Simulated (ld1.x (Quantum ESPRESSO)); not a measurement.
## Configuration tests for iron (Fe) (PAW)

```json
{
  "Element": "Fe",
  "Generator": "ld1.x (Quantum ESPRESSO) 7.5",
  "Type": "PAW",
  "Functional": "LDA (PZ)",
  "Relativity": "scalar-relativistic",
  "Frozen core": "[Ne]",
  "Valence charge": "16",
  "Reference configuration": "3s2 3p6 3d6 4s1.75 4p0.25",
  "Partial waves": "3s (bound): rcut 1.10, rcutus 1.25 bohr; 4s (bound): rcut 1.10, rcutus 1.25 bohr; 3p (bound): rcut 1.20, rcutus 1.35 bohr; 4p (bound): rcut 1.20, rcutus 1.35 bohr; 3d (bound): rcut 0.75, rcutus 1.00 bohr; 3d channel at 0.9 Ry: rcut 0.75, rcutus 1.00 bohr",
  "Local potential": "all-electron potential smoothed inside 1.00 bohr (lloc = -1)",
  "Core correction": "Bessel-smoothed model core, default radius (core density twice the valence density)",
  "Augmentation charge": "PSQ, inside the norm-conserving radii"
}
```

Energies are relative to the spin-unpolarised reference configuration 3s2 3p6 3d6 4s1.75 4p0.25; without spin polarisation the order of configurations can differ from experiment. Spin-polarised rows fill each open shell by Hund’s rule, majority spin first.

Its overlap operator is not positive definite in a basis up to 400 Ry (lowest eigenvalue p -0.53), so the file is unfit for use: the generalised eigenproblem breaks down once the basis is large enough, and its test numbers describe a broken file.

```tsv
valence configuration	charge	ΔE all-electron (eV)	error AE − PS (meV)
3s2 3p6 3d6 4s2 4p0	0	-1.020	0.0
3s2 3p6 3d6 4s1 4p0	+1	7.961	-0.6
3s2 3p6 3d6 4s0 4p0	+2	24.453	-1.9
3s2 3p6 3d4 4s0 4p0	+4	112.360	+47
3s2 3p6 3d7 4s0 4p0	+1	5.839	+1.0
3s2 3p6 3d6 4s1.5 4p0	+0.5	2.576	-0.2
3s2 3p5 3d6 4s2 4p0	+1	66.565	-17
3s2 3p6 3d6 4s1.75 4p0.25 (spin-polarised)	0	-3.560	-1.4
3s2 3p6 3d6 4s2 4p0 (spin-polarised)	0	-4.409	-1.5
```

Levels in the configuration 3s2 3p6 3d6 4s1.75 4p0.25 (spin-polarised):

```
  level  all-electron (eV)  pseudo (eV)
  3s up            -95.352      -95.355
  3p up            -61.737      -61.740
  3d up             -9.425       -9.425
  4s up             -6.176       -6.176
  4p up             -1.877       -1.877
3s down            -91.338      -91.340
3p down            -57.826      -57.827
3d down             -5.962       -5.963
4s down             -5.152       -5.152
```

The ghost test of this file was not conclusive.

Run time: the calculation behind this took 5 s (wall time) on one thread (processor not recorded).
